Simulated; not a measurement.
The numbers below are computed, except where a source is named.
All-electron atom: Lr4+ in [Rn] 5f12 7p1 (not the ground configuration). Level of theory: scalar-relativistic Kohn-Sham, PBEsol, spin-polarised, spherical densities, point nucleus; open shells are filled with parallel spins first (spin-orbit coupling, left out, can overturn this in heavy ions) (a radial shooting solver on a logarithmic mesh with Libxc functionals).

Unscreened Slater integrals over Kohn-Sham orbitals (eV). They are taken over the spin-up orbitals. Empty in this configuration: 6d.

integral,value
"F0(7p,7p)",7.7818
"F2(7p,7p)",4.3589
"F0(7p,5f)",9.9789
"F2(7p,5f)",1.9401
"G2(7p,5f)",0.51193
"G4(7p,5f)",0.46765
"F0(7p,6p)",9.5503
"F2(7p,6p)",2.8434
"G0(7p,6p)",0.51503
"G2(7p,6p)",0.73979
"F0(7p,6s)",9.7947
"G1(7p,6s)",0.96908
"F0(7p,6d)",9.0587
"F2(7p,6d)",3.7359
"G1(7p,6d)",1.8400
"G3(7p,6d)",1.5349
"F0(5f,5f)",26.611
"F2(5f,5f)",13.401
"F4(5f,5f)",8.8340
"F6(5f,5f)",6.5203
"F0(5f,6p)",20.029
"F2(5f,6p)",8.5115
"G2(5f,6p)",4.8756
"G4(5f,6p)",3.7307
"F0(5f,6s)",23.270
"G3(5f,6s)",6.7927
"F0(5f,6d)",15.425
"F2(5f,6d)",4.9777
"F4(5f,6d)",2.5879
"G1(5f,6d)",2.1858
"G3(5f,6d)",1.8233
"G5(5f,6d)",1.4301
"F0(6p,6p)",17.387
"F2(6p,6p)",9.5729
"F0(6p,6s)",19.000
"G1(6p,6s)",11.549
"F0(6p,6d)",14.285
"F2(6p,6d)",7.1015
"G1(6p,6d)",7.9346
"G3(6p,6d)",5.0256
"F0(6s,6s)",21.451
"F0(6s,6d)",14.993
"G2(6s,6d)",3.8622
"F0(6d,6d)",12.575
"F2(6d,6d)",6.8258
"F4(6d,6d)",4.6120

Derived for the open shells (J is the average intra-shell exchange parameter used in DFT+U). 5f: F4/F2 = 0.659, F6/F2 = 0.487, J = (286 F2 + 195 F4 + 250 F6)/6435 = 1.117 eV. 7p: J = F2/5 = 0.8718 eV.

Run time: the calculation behind this needed 0.42 s (wall time) on one thread (processor not recorded).
